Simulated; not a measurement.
Reactions of Cl₂H₄O₂Si₂ (`O[SiH2]O[SiH](Cl)Cl`).

Isolated molecules relaxed with PBE0-D4/def2-TZVP; ΔE leaves out vibrations. CCSD(T)/CBS adds triple-zeta CCSD(T) − MP2 to the extrapolated MP2 energy (def2 sets, frozen cores). This one scheme is used for every species. Functionals use def2-TZVPP. For Ge, Se outer-core shells are correlated without core-valence functions, which leaves a few kJ/mol of doubt a bond. Scalar relativity is left out up to krypton. One conformer a species, not always the lowest.

```json
{"reaction": "`O[SiH2]O[SiH](Cl)Cl` + H₂O → `O[SiH](Cl)Cl` + `O[SiH2]O`", "ωB97M-V (eV)": "0.16", "B2PLYP (eV)": "0.13", "HF/CBS(def2) (eV)": "0.19", "CCSD(T)/CBS(def2) (eV)": "0.22"}
{"reaction": "`O[SiH2]O[SiH](Cl)Cl` + `BC(=C)Cl` → `Cl[SiH2]O[SiH](Cl)Cl` + `BC(=C)O`", "ωB97M-V (eV)": "0.07", "B2PLYP (eV)": "0.11", "HF/CBS(def2) (eV)": "0.12", "CCSD(T)/CBS(def2) (eV)": "0.12"}
{"reaction": "`O[SiH2]O[SiH](Cl)Cl` + `CBO` → `[SiH3]O[SiH](Cl)Cl` + `OBCO`", "ωB97M-V (eV)": "2.20", "B2PLYP (eV)": "2.22", "HF/CBS(def2) (eV)": "2.22", "CCSD(T)/CBS(def2) (eV)": "2.23"}
{"reaction": "`O[SiH2]O[SiH](Cl)Cl` + `C[SiH](F)N[SiH](O)O` → `C[SiH](F)N[SiH](Cl)Cl` + `O[SiH2]O[SiH](O)O`", "ωB97M-V (eV)": "-0.05", "B2PLYP (eV)": "-0.04", "HF/CBS(def2) (eV)": "-0.03", "CCSD(T)/CBS(def2) (eV)": "-0.06"}
{"reaction": "`O[SiH2]O[SiH](Cl)Cl` + `N[C](O)(F)[GeH3]` → `NC(O)(F)[SiH2]O` + `Cl[SiH](Cl)[O][GeH3]`", "ωB97M-V (eV)": "0.68", "B2PLYP (eV)": "0.69", "HF/CBS(def2) (eV)": "0.71", "CCSD(T)/CBS(def2) (eV)": "0.73"}
{"reaction": "`O[SiH2]O[SiH](Cl)Cl` + `[SiH3]O[SiH3]` → `O[SiH2][SiH2]O[SiH3]` + `O[SiH](Cl)Cl`", "ωB97M-V (eV)": "1.53", "B2PLYP (eV)": "1.55", "HF/CBS(def2) (eV)": "1.84", "CCSD(T)/CBS(def2) (eV)": "1.52"}
{"reaction": "`O[SiH2]O[SiH](Cl)Cl` + `NC[SiH2]S` → `NC[SiH](Cl)Cl` + `O[SiH2]O[SiH2]S`", "ωB97M-V (eV)": "-0.01", "B2PLYP (eV)": "0.01", "HF/CBS(def2) (eV)": "0.09", "CCSD(T)/CBS(def2) (eV)": "0.00"}
{"reaction": "`O[SiH2]O[SiH](Cl)Cl` + `CO[Si](O)(O)O` → `O[SiH2]O[Si](O)(O)O` + `CO[SiH](Cl)Cl`", "ωB97M-V (eV)": "-0.20", "B2PLYP (eV)": "-0.18", "HF/CBS(def2) (eV)": "-0.16", "CCSD(T)/CBS(def2) (eV)": "-0.18"}
{"reaction": "`O[SiH2]O[SiH](Cl)Cl` + `[SiH3]P` → `O[SiH2]P[SiH3]` + `O[SiH](Cl)Cl`", "ωB97M-V (eV)": "1.03", "B2PLYP (eV)": "1.07", "HF/CBS(def2) (eV)": "1.34", "CCSD(T)/CBS(def2) (eV)": "1.03"}
{"reaction": "`O[SiH2]O[SiH](Cl)Cl` + `C=C[Se][GeH3]` → `C=C[Se][SiH2]O` + `Cl[SiH](Cl)[O][GeH3]`", "ωB97M-V (eV)": "0.75", "B2PLYP (eV)": "0.77", "HF/CBS(def2) (eV)": "0.87", "CCSD(T)/CBS(def2) (eV)": "0.75"}
```

Largest T1 diagnostic: 0.013, for `[SiH3]P`.

Wall-clock times of runs on species here (3 to 15 atoms): PBE0-D4/def2-TZVPP single point (28 runs), 0.2 to 16 s each on 2 to 4 threads, plus one NVIDIA H100 GPU for 6 of the runs; wB97M-V/def2-TZVPP single point (28 runs), 0.55 to 36 s each on 2 to 4 threads, plus one NVIDIA H100 GPU for 6 of the runs; PBE0-D4/def2-TZVP relaxation (28 runs), 0.8 s to 4.3 min each on 2 to 4 threads, plus one NVIDIA H100 GPU for 6 of the runs; PBE0-D4/def2-TZVP vibrational analysis (15 runs), 0.8 s to 6.5 min each on 2 to 4 threads. They ran on various AMD EPYC, Arm Neoverse and Intel Xeon processors (where recorded). Some hosts and some GPUs were shared, and the program was a development build.
